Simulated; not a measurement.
Species: U77+. Configuration: [He] 2s2 2p4 3s2 3p3 4s2 (not the ground configuration). All-electron calculation, scalar-relativistic Kohn-Sham, PBE, spin-polarised, spherical densities, finite nucleus; open shells are filled with parallel spins first (spin-orbit coupling, left out, can overturn this in heavy ions); Fermi nuclear charge, rms radius 5.8571 fm. Program: a radial shooting solver on a logarithmic mesh with Libxc functionals.

Normalised radial functions P(r) = r R(r), r in bohr:

r           3p up    4s up
0.001952   0.0687   0.5642
0.002461   0.0991   0.6290
0.003104   0.1423   0.6880
0.003914   0.2035   0.7333
0.004936   0.2889   0.7540
0.006225   0.4061   0.7357
0.007851   0.5628   0.6612
0.009901   0.7654   0.5128
0.01239    1.0051   0.2868
0.01562    1.2881  -0.0336
0.0197     1.5742  -0.4175
0.02484    1.7992  -0.8008
0.03133    1.8619  -1.0717
0.03951    1.6349  -1.0832
0.04983    1.0073  -0.7079
0.06284   -0.0353   0.0574
0.07925   -1.3190   0.9734
0.09995   -2.4577   1.5393
0.126     -2.9913   1.2206
0.159     -2.6890  -0.0704
0.1989    -1.8253  -1.5898
0.2508    -0.8775  -2.4004
0.3163    -0.2822  -1.9972
0.3989    -0.0555  -1.0135
0.503     -0.0059  -0.3021
0.6344    -0.0003  -0.0482
0.8       0.0000  -0.0036

3p up: eigenvalue -10674.6 eV, 1 radial node at r = 0.0624 bohr, <r> = 0.137 bohr, 90 % of the charge inside 0.204 bohr. 4s up: eigenvalue -6172.6 eV, 3 radial nodes at r = 0.0153, 0.0619, 0.157 bohr, <r> = 0.257 bohr, 90 % of the charge inside 0.362 bohr.

Time and hardware: the run behind this took 0.17 s on one thread (processor not recorded).
